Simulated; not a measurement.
Reactions of `CO[SiH](F)[SeH]`.

Calculated with an electronic-structure code (gas phase, PBE0-D4/def2-TZVP geometries, no zero-point term in ΔE). CBS: MP2 limit from def2 TZ/QZ plus the TZ coupled-cluster correction, frozen cores. This one scheme is used for every species. Open shells (•) are unrestricted, without spin–orbit coupling. For Ge, Se outer-core shells are correlated without core-valence functions, which leaves a few kJ/mol of doubt a bond. Scalar relativity is left out up to krypton. One conformer a species, not always the lowest.

| reaction | CCSD(T)/CBS(def2) (kJ/mol) |
| --- | --- |
| `CO[SiH](F)[SeH]` + `N[SiH]([SiH3])Cl` → `CO[SiH2][SeH]` + `N[Si](F)([SiH3])Cl` | ? |
| `CO[SiH](F)[SeH]` + `O[SiH](F)[SiH3]` → `F[SiH2][SeH]` + `CO[SiH2][SiH](O)F` | 33 |
| `CO[SiH](F)[SeH]` + `F[SiH2]P` → `F[SiH](F)[SeH]` + `CO[SiH2]P` | 3 |
| `CO[SiH](F)[SeH]` + H₂ → `CO[SiH2]F` + H₂Se | 47 |
| `CO[SiH](F)[SeH]` + `O[SiH]([SiH3])O[SiH3]` → `F[SiH]([SeH])O[SiH3]` + `CO[SiH](O)[SiH3]` | -5 |
| `CO[SiH](F)[SeH]` + `C[SiH2]C#N` → `C[SiH](F)[SeH]` + `CO[SiH2]C#N` | 11 |
| `CO[SiH](F)[SeH]` + `C[CH2][GeH]([SiH3])[Cl]` → `CO[Si](C)(F)[SeH]` + `[CH3][GeH]([SiH3])[Cl]` | -59 |
| `CO[SiH](F)[SeH]` + `[OH][AlH][SiH3]` → `C[SiH2][AlH][OH]` + `O[SiH](F)[SeH]` | ? |
| `CO[SiH](F)[SeH]` + `C#CO` → `OC#C[SeH]` + `CO[SiH2]F` | ? |
| `CO[SiH](F)[SeH]` + `F[C](F)F`• → `CO[Si](F)[SeH]`• + `FC(F)F` | -64 |

Question: Fill in the missing values. (Estimate.)

Answer: Computed: `CO[SiH](F)[SeH]` + `N[SiH]([SiH3])Cl` → `CO[SiH2][SeH]` + `N[Si](F)([SiH3])Cl`: +9.8 kJ/mol; `CO[SiH](F)[SeH]` + `[OH][AlH][SiH3]` → `C[SiH2][AlH][OH]` + `O[SiH](F)[SeH]`: -95.4 kJ/mol; `CO[SiH](F)[SeH]` + `C#CO` → `OC#C[SeH]` + `CO[SiH2]F`: +108.6 kJ/mol.

Largest T1 diagnostic: 0.014, for `F[C](F)F`•.

Wall times of runs on species here (2 to 14 atoms): PBE0-D4/def2-TZVP relaxation (30 runs), 0.15 s to 7.6 min each on 2 to 4 threads, plus one NVIDIA H100 GPU for 4 of the runs; PBE0-D4/def2-TZVP vibrational analysis (25 runs), 0.15 s to 5 min each on 2 to 4 threads, plus one NVIDIA H100 GPU for one of the runs. They ran on various AMD EPYC, Arm Neoverse and Intel Xeon processors (where recorded). Some hosts and some GPUs were shared, and the program was a development build.
